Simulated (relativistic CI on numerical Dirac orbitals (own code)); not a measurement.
**Rf⁸⁴⁺: sensitivity of the levels to the model**

Base calculation: Dirac-Coulomb-Breit CI, orbitals from a KLI potential per configuration, model QED, unscaled Slater integrals.

Configurations in the expansion (outside the closed core [Ne]): 3s²3p⁶3d², 3s²3p⁵3d³, 3s3p⁶3d³, 3s²3p⁶3d4s, 3s²3p⁶3d4p, 3s²3p⁶3d4d, 3s²3p⁵3d²4s, 3s²3p⁶3d4f, 3s²3p⁵3d²4p, 3s²3p⁶4s², 3s²3p⁵3d²4d, 3s²3p⁶4s4p, 3s3p⁶3d²4s, 3s²3p⁶3d5s, 3s²3p⁶3d5p, 3s²3p⁶4p4d, 3s3p⁶3d²4p, 3s²3p⁶3d5d, 3s²3p⁶3d5f, 3s²3p⁶3d5g, 3s²3p⁶3d6p, 3s²3p⁶3d6f, 3p⁶3d⁴, 3p⁵3d⁵, 3p⁵3d⁴4s, 3s²3p⁶4s4d, 3s²3p⁵4s²4d, 3s²3p⁶4p², 3s²3p⁵4s4p², 3p⁶3d³4s, 3p⁵3d³4s², 3s3p⁶3d4s², 3s3p⁶4s²4p, 3s3p⁶4s²4d. Double excitations out of closed p, d and f shells are left out; levels of such configurations are missing from the list, as are those of other unlisted configurations, and high levels can miss mixing partners. These lack a partner that the ground configuration has and come out too high: 3s²3p⁵3d²4p, 3s²3p⁵3d²4d.

The lowest level and the first level of each name with at least 55 % of one term (blank where a level has no safe partner in the second run):

| Level | Base (eV) | Shift (eV) |
| --- | --- | --- |
| 3s²3p⁶3d² ³F2 | 0.00 | 0.00 |
| 3s²3p⁶3d² ³P0 | 40.06 | 0.00 |
| 3s²3p⁶3d² ³F3 | 362.57 | -0.77 |
| 3s²3p⁶3d² ¹G4 | 383.43 | -0.77 |
| 3s²3p⁶3d² ³P1 | 388.55 | -0.76 |
| 3s²3p⁶3d² ³F4 | 737.17 | -1.53 |
| 3s²3p⁶3d² ¹S0 | 790.61 | -1.53 |
| 3s²3p⁵3d³ ³I°7 | 1163.80 | +2.54 |

At this charge energies of transitions that change n are usually good to better than 1 %, and those within a shell (Δn = 0) to a few per cent.

Q: One thing was changed in a second run, which moved the levels as shown. Which?
A. non-relativistic limit
B. Breit term removed
C. configuration mixing switched off
D. QED terms removed

A: D. QED terms removed. QED shifts follow the density of s (and p1/2) electrons at the nucleus, so configurations move by their count of such electrons; where none moves, the smaller shifts of p3/2 electrons and of j = l + 1/2 against j = l − 1/2 set the pattern.

LS names give the leading component of a level, which can be under half, so a name can repeat, a term be missing and a line seem to break the LS rules.

Run times: of two timed runs behind this, the shorter took 1.7 s of wall time and the longer 4.2 s, on one thread of Arm Neoverse V1. The hosts were shared with other jobs, which can slow a run.
